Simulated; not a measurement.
Species: Rn XVI. Configuration: [Xe] 4f14 5d3 (the NIST ground configuration).

Calculated with a radial shooting solver on a logarithmic mesh with Libxc functionals: scalar-relativistic Kohn-Sham, SCAN, spin-polarised, spherical densities, finite nucleus; open shells are filled with parallel spins first (spin-orbit coupling, left out, can overturn this in heavy ions); meta-GGA in the generalised Kohn-Sham scheme; Fermi nuclear charge, rms radius 5.6915 fm.

Energy parts (eV):
| part | energy |
|---|---|
| total | -638889.32 |
| kinetic | 732423.42 |
| electron-nucleus | -1581733.87 |
| Hartree | 221581.85 |
| exchange-correlation | -11160.71 |

Orbitals (lengths in bohr, moments of r in powers of bohr; r(max) is where P^2 peaks; r(90%) holds 90 % of the orbital's charge):
orbital  occ.  eigenvalue (eV)      <r>    r(max)  r(90%)  <1/r>
1s up       1        -98963.18  0.01504  0.009125  0.0277  109.2
1s down     1        -98963.15  0.01504  0.009125  0.0277  109.2
2s up       1        -18297.88  0.06322   0.05338  0.0985  25.73
2s down     1        -18297.44  0.06322   0.05338  0.0985  25.73
2p up       3        -15561.90  0.05799   0.04490  0.0947  22.18
2p down     3        -15561.45  0.05799   0.04490  0.0947  22.19
3s up       1        -4722.343   0.1630    0.1505   0.239  9.532
3s down     1        -4722.143   0.1630    0.1505   0.239  9.532
3p up       3        -3944.784   0.1658    0.1517   0.248  8.514
3p down     3        -3944.529   0.1658    0.1517   0.248  8.515
3d up       5        -3197.582   0.1506    0.1240   0.233  7.949
3d down     5        -3197.137   0.1506    0.1240   0.233  7.949
4s up       1        -1352.134   0.3559    0.3371   0.509  4.130
4s down     1        -1351.363   0.3559    0.3373   0.509  4.128
4p up       3        -1095.888   0.3803    0.3569   0.550  3.693
4p down     3        -1095.157   0.3802    0.3570   0.549  3.692
4d up       5        -813.1317   0.3968    0.3612   0.588  3.333
4d down     5        -812.2341   0.3965    0.3614   0.588  3.334
4f up       7        -506.0573   0.4022    0.3197   0.628  2.976
4f down     7        -505.0156   0.4012    0.3197   0.626  2.981
5s up       1        -479.7224   0.7456    0.7102    1.05  1.848
5s down     1        -475.1023   0.7432    0.7079    1.04  1.857
5p up       3        -399.7559   0.8205    0.7803    1.16  1.642
5p down     3        -394.6511   0.8178    0.7790    1.15  1.650
5d up       3        -305.5148   0.9269    0.8712    1.32  1.422

The highest occupied level is 5d up at -305.51 eV. The density falls to 0.001 e/bohr^3 at r = 2.00 bohr. Spin moment in Bohr magnetons: 3. The spin density at the nucleus is -30.44 e/bohr^3 (1s -1.77, 2s -2.39, 3s -0.32, 4s 14.95, 5s -40.91). The electron density at the nucleus is 4.092e+06 e/bohr^3 (large components only).

Empty levels of this run are not shown, since the potential may be unsettled where no density lies.

Timing: the run behind this needed 0.26 s (wall time) on one thread (processor not recorded).
